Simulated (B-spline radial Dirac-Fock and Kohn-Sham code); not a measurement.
**Muonic X-ray lines of ²⁰⁹Fr**

Nucleus: ²⁰⁹Fr, Fermi distribution (skin thickness 2.3 fm), rms radius 5.5799 fm (measured, Angeli and Marinova 2013).

The run's input, task.json:

```json
{"items": [{
  "Z": 87,
  "q": 0,
  "cfg": [[1, 0, 2], [2, 0, 2], [2, 1, 6], [3, 0, 2], [3, 1, 6], [3, 2, 10], [4, 0, 2], [4, 1, 6], [4, 2, 10], [4, 3, 14], [5, 0, 2], [5, 1, 6], [5, 2, 10], [6, 0, 2], [6, 1, 6], [7, 0, 1]],
  "A": 209,
  "rrms": 5.5799,
  "do": "muonic",
  "nuclei": [[209, 208.99594, 5.5799, "measured", "fermi"]]
}]}
```

Launch: `python xray2_run.py task.json out`

Calculated with a radial finite-basis atomic code, using the Dirac equation of a negative muon with reduced mass in the field of a spherical finite nucleus, with the Uehling potential to all orders; nuclear polarisation, deformation, hyperfine structure, self-energy, higher-order vacuum polarisation, relativistic recoil and electron screening are left out.

| transition | energy (keV) | point nucleus, no QED (keV) |
| --- | --- | --- |
| 2p3/2 → 1s1/2 | 6307 | 18550 |
| 2p1/2 → 1s1/2 | 6095 | 17830 |
| 3p3/2 → 1s1/2 | 9136 | 21560 |
| 3d5/2 → 2p3/2 | 2773 | 3070 |
| 3d3/2 → 2p1/2 | 2932 | 3735 |
| 4f7/2 → 3d5/2 | 1058 | 1053 |
| 4f5/2 → 3d3/2 | 1100 | 1099 |
| 5g9/2 → 4f7/2 | 486.3 | 483.9 |
| 6h11/2 → 5g9/2 | 262.9 | 261.9 |

The 2p fine-structure splitting is 212.0 keV, and 2s lies 1408 keV above 2p1/2.
